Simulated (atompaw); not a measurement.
## Building the PAW (atompaw) potential for arsenic (As) (PBE, scalar-relativistic).

Input for atompaw 4.2.0.5:

```
As 33
GGA-PBE scalarrelativistic loggrid 1500 logderivrange -7 5 301
4 4 3 0 0 0
4 1 1
0 0 0
c
c
c
v
c
c
v
v
2
2.20 1.85 2.20 1.25
y
1
n
y
-1.2
n
y
-3.35
n
custom polynom2 7 10 vanderbiltortho besselshape
3 -0.5 vpsmatchnc
2.20
1.70
2.20
2.20
0.90
0.90
PWSCFOUT
UPFDX 0.0125d0 UPFXMIN -7.d0 UPFZMESH 33.d0
END
```

Command:

```bash
atompaw < As.input > As.log
```

Resulting log (summary file):

```
Completed calculations for As (AE)

 Exchange-correlation type: GGA, Perdew-Burke-Ernzerhof

 Radial integration grid is logarithmic
 r0 =   2.5579037E-04 h =   8.4410822E-03   n =      1500 rmax =   8.0000000E+01

 Scalar relativistic calculation

 AEatom converged in  29 iterations
   nz     =  33.00
   delta  =       5.825245768193E-17

 All Electron Orbital energies:
  n  l      occupancy      energy
  1  0      2.0000000E+00 -8.6296489E+02
  2  0      2.0000000E+00 -1.1085215E+02
  3  0      2.0000000E+00 -1.5556978E+01
  4  0      2.0000000E+00 -2.4583655E+00
  2  1      6.0000000E+00 -9.7396263E+01
  3  1      6.0000000E+00 -1.1394576E+01
  4  1      1.0000000E+00 -1.6661391E+00
  3  2      1.0000000E+01 -4.5523898E+00

 Total energy
   Total                    :    -4519.62364683734631

 ---
 Completed calculations for As (SC)

 Exchange-correlation type: GGA, Perdew-Burke-Ernzerhof

 Radial integration grid is logarithmic
 r0 =   2.5579037E-04 h =   8.4410822E-03   n =      1500 rmax =   8.0000000E+01

 Scalar relativistic calculation

 SCatom converged in   1 iterations
   nz     =  33.00
   delta  =       8.157241113651E-17

 Valence Electron Orbital energies:
  n  l      occupancy      energy
   4  0      2.0000000E+00 -2.4583655E+00
   4  1      1.0000000E+00 -1.6661391E+00
   3  2      1.0000000E+01 -4.5523898E+00

 Total energy
   Total                    :    -4519.62364683576106
   Valence                  :     -354.41858551501502

 PAW parameters:
       lmax =            2
         rc =    2.2132330134256661
        irc =         1075
   rc_shape =    1.8536732446462088
    rc_vloc =    2.2132330134256661
    rc_core =    1.2571081397432471
   Vloc: VPS match (norm-conservation) with l= 3;e=  -5.0000E-01
   Projector type: improved polynomial pseudization + Vanderbilt ortho.
   Bessel compensation charge shape zeroed at   1.8537E+00

 Number of basis functions     6
 No.   n  nodes  l      Energy         Cp coeff         Occ
  1    4    3    0   -0.2458366E+01  0.8541781E+01  0.2000000E+01
  2  999    4    0    0.1000000E+01  0.2230672E+01  0.0000000E+00
  3    4    2    1   -0.1666139E+01  0.9757529E+03  0.1000000E+01
  4  999    3    1   -0.1200000E+01  0.2477219E+03  0.0000000E+00
  5    3    0    2   -0.4552390E+01  0.2121877E+02  0.1000000E+02
  6  999    1    2   -0.3350000E+01  0.1370011E+03  0.0000000E+00

 Eigenvalues of overlap operator (in the basis of projectors):
    1        2.25945155E-01
    2        5.28265801E-01
    3        1.11409219E+01
    4        1.64748787E+01
    5        1.78023565E+03
    6        2.12830367E+03

 Orbital leakage outside PAW augmentation regions
   orb  is_core?  %out_of_sphere
   1 0    T           0.00
   2 0    T           0.00
   3 0    T           0.00
   4 0    F          23.68
   2 1    T           0.00
   3 1    T           0.01
   4 1    F          41.47
   3 2    F           0.22

 Summary of PAW energies
   Total valence energy     :   -354.41859310630224
   Smooth energy            :    325.25963780834883
   One center               :   -679.67823091465107
   Smooth kinetic           :    330.49436464124034
   Vloc energy              :     -7.59284704503912
   Smooth exch-corr         :    -12.36081720730208
   One-center xc            :   -153.73008999680263
```

The run took about 4.9 s on one core of a shared server CPU.
